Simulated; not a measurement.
Reactions of CH$_{5}$BSe$_{2}$ (`CB([SeH])[SeH]`).

Gas-phase electronic energies from the program, PBE0-D4/def2-TZVP geometries. CCSD(T)/CBS adds triple-zeta CCSD(T) − MP2 to the extrapolated MP2 energy (def2 sets, frozen cores). This one scheme is used for every species. Elements past krypton have def2 core potentials. For Ge, Se, Sn outer-core shells are correlated without core-valence functions, which leaves a few kJ/mol of doubt a bond. Scalar relativity is left out up to krypton. One conformer a species, not always the lowest.

(1) Order these by ΔE at CCSD(T)/CBS, lowest first. (An estimate is asked.)
A. `CB([SeH])[SeH]` + `[OH][Al]([F])[Cl]` → `[OH][Al]([F])[SeH]` + `CB(Cl)[SeH]`
B. `CB([SeH])[SeH]` + `OCO[SiH2]F` → `CB(O)[SeH]` + `F[SiH2]OC[SeH]`
C. `CB([SeH])[SeH]` + `[Cl][SnH2][SeH]` → `[SeH]B([SeH])[SeH]` + `[CH3][SnH2][Cl]`
D. `CB([SeH])[SeH]` + `C[SiH](F)[GeH3]` → `C[SiH](F)[SeH]` + `C[B]([GeH3])[SeH]`
E. `CB([SeH])[SeH]` + `CC1(F)C=N1` → `FC1([SeH])C=N1` + `CB(C)[SeH]`

Largest T1 diagnostic: 0.012, for `C[B]([GeH3])[SeH]`.

## Answers

(1) B (-0.62 eV), D (+0.08 eV), A (+0.27 eV), C (+0.40 eV), E (+1.03 eV).

Wall times of runs on species here: PBE0-D4/def2-TZVP vibrational analysis (13 runs), 35 s to 3 min each. They ran on 2 to 4 threads of various AMD EPYC, Arm Neoverse and Intel Xeon processors (where recorded). Some shared hosts; development build.
